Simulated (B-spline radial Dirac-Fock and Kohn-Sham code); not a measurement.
## Elastic scattering of 690 eV electrons by neutral moscovium

Method: relativistic (Dirac) partial waves in the static field of the Dirac-Fock atom with Furness-McCarthy exchange, without polarisation or absorption potentials. Computed with a radial B-spline solver.

| θ (°) | dσ/dΩ (a₀²/sr) | Sherman function |
| --- | --- | --- |
| 0 | 217 | 0.000 |
| 10 | 27.9 | -0.009 |
| 20 | 2.74 | 0.009 |
| 30 | 1.98 | 0.097 |
| 40 | 0.654 | 0.097 |
| 50 | 0.0971 | -0.592 |
| 60 | 0.640 | -0.003 |
| 70 | 0.650 | 0.130 |
| 80 | 0.116 | 0.401 |
| 90 | 0.111 | -0.620 |
| 100 | 0.434 | -0.291 |
| 110 | 0.303 | -0.285 |
| 120 | 0.0152 | -0.729 |
| 130 | 0.135 | 0.265 |
| 140 | 0.274 | 0.142 |
| 150 | 0.0608 | 0.216 |
| 160 | 0.118 | -0.127 |
| 170 | 0.823 | -0.025 |
| 180 | 1.30 | 0.000 |

Task: What integrated cross sections go with this distribution?

Result: The total elastic cross section is 15.1 a₀², the first transport cross section 3.41 a₀² and the second, weighted with (3/2) sin²θ, 4.48 a₀². The mean deflection is ⟨1 − cos θ⟩ = 0.226, and 9.6 % of the collisions scatter beyond 90°.

On this grid of angles the cross section has minima near 50°, 90°, 120°, 150°, from interference among the few low partial waves with large phase shifts.

Phase shifts modulo π (rad) for κ = −1 to −5: -1.358, -0.920, -0.150, 0.473, 1.037.
